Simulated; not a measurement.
Single points on ZnMe(CN) (C2H3NZn).

```yaml
crystal:
  periodic: [false, false, false]
  atoms:
    - {symbol: Zn, position_ang: [0.000993, 0.005771, -0.556172]}
    - {symbol: C, position_ang: [-0.002425, -0.014564, 1.378177]}
    - {symbol: H, position_ang: [0.774930, 0.656348, 1.777108]}
    - {symbol: H, position_ang: [0.192489, -1.029933, 1.758420]}
    - {symbol: H, position_ang: [-0.976732, 0.317624, 1.770505]}
    - {symbol: C, position_ang: [0.004371, 0.026155, -2.482483]}
    - {symbol: N, position_ang: [0.006364, 0.038599, -3.645555]}
basis:
  gaussian: {orbitals: def2-SVP, initial_orbitals: start.molden}
hamiltonian: {xc: pbe0, dispersion: d4}
scf: {omitted_lower_state_checks: [starts]}
output: {orbitals: {seedname: orbitals}}
```

The file start.molden holds the orbitals of an earlier run on this structure, at another level or in another basis.

```sh
$ dft run in.yaml --threads 4 --pin off --events-out ev --progress --plain --max-ram 3916MiB
```

Output, abridged:

```
Functional definition: PBE0
890 factors; integrals over basis functions are off by at most 1.0e-3 eV
mean field evaluation 1: about -52011.0702 eV, gradient 1.1e1 eV
mean field evaluation 2: about -52011.2606 eV, gradient 2.3e-1 eV
mean field evaluation 4: about -52011.4784 eV, gradient 2.0e-3 eV
mean field -52011.47836144 eV, -1911.3865751366 hartree, gradient 3.9e-5 eV, S^2 0.000000; 0 other end points of the search recorded, 0 dependent functions left out
reference -52011.47839036 eV, -1911.3865761994 hartree; 26, 26 occupied and 62, 62 virtual orbitals, 890 factors
Total energy: -52011.56364746 eV, -1911.3897093400 hartree
Checks for a lower state left out: starts
```

Run time 1.9 s (4 threads of Intel Xeon on a shared host).

As the first input, with `gaussian: {orbitals: def2-TZVP, initial_orbitals: start.molden}`, `hamiltonian: {xc: {name: BHLYP}, dispersion: d4}` (abridged; 3.2 s):

```
Functional definition: BHLYP
mean field -52030.38160337 eV, -1912.0812564644 hartree, gradient 2.0e-5 eV, S^2 0.000000
Total energy: -52030.51013378 eV, -1912.0859798699 hartree
Checks for a lower state left out: starts
```

As the first input, with `gaussian: {orbitals: def2-TZVP, initial_orbitals: start.molden}`, `hamiltonian: {xc: {name: LC-wPBE, parameters: {omega: 0.3/bohr}}}` (abridged; 3.1 s):

```
Functional definition: LC-wPBE
mean field -52024.33262314 eV, -1911.8589605413 hartree, gradient 2.1e-5 eV, S^2 0.000000
Total energy: -52024.33262315 eV, -1911.8589605417 hartree
Checks for a lower state left out: starts
```

First input, but with `gaussian: {orbitals: def2-TZVP, initial_orbitals: start.molden}`, `hamiltonian: {xc: {name: B3LYP}, dispersion: d4}` (abridged; 3.1 s):

```
Functional definition: B3LYP
mean field -52035.30577390 eV, -1912.2622163939 hartree, gradient 8.9e-5 eV, S^2 0.000000
Total energy: -52035.47072008 eV, -1912.2682780542 hartree
Checks for a lower state left out: starts
```

As the first input, with `gaussian: {orbitals: def2-TZVP, initial_orbitals: start.molden}`, `correlation: {method: mp2, frozen_orbitals: {C: 1, H: 0, "N": 1, Zn: 9}}` and without the key `hamiltonian` (abridged; 2.8 s):

```
Functional definition: HF
mean field -51967.78889105 eV, -1909.7810167138 hartree, gradient 3.5e-6 eV, S^2 0.000000
12 core orbitals not correlated: weight in the atoms' cores, before any rotation towards them, 1.000 or more for the frozen orbitals, at most 0.000 for the correlated occupied ones
second order -25.41395254 eV of doubles, -0.00000000 eV of singles
Total energy: -51993.20284359 eV, -1910.7149622434 hartree
Checks for a lower state left out: starts
```

As the first input, with `gaussian: {orbitals: def2-TZVPD, initial_orbitals: start.molden}` (abridged; 4.1 s):

```
Functional definition: PBE0
mean field -52022.56497248 eV, -1911.7940005775 hartree, gradient 2.0e-5 eV, S^2 0.000000
Total energy: -52022.65027008 eV, -1911.7971352065 hartree
Checks for a lower state left out: starts
```

The first input with `gaussian: {orbitals: def2-TZVP, initial_orbitals: start.molden}`, `hamiltonian: {xc: {name: LC-wPBE, parameters: {omega: 0.2/bohr}}}` (abridged; 2.5 s):

```
Functional definition: LC-wPBE
mean field -52023.58647381 eV, -1911.8315400592 hartree, gradient 1.1e-5 eV, S^2 0.000000
Total energy: -52023.58647384 eV, -1911.8315400602 hartree
Checks for a lower state left out: starts
```

Geometry: B3LYP-D4/def2-SVP.

B3LYP takes the VWN-RPA correlation. Correlated methods freeze 12 core orbitals.
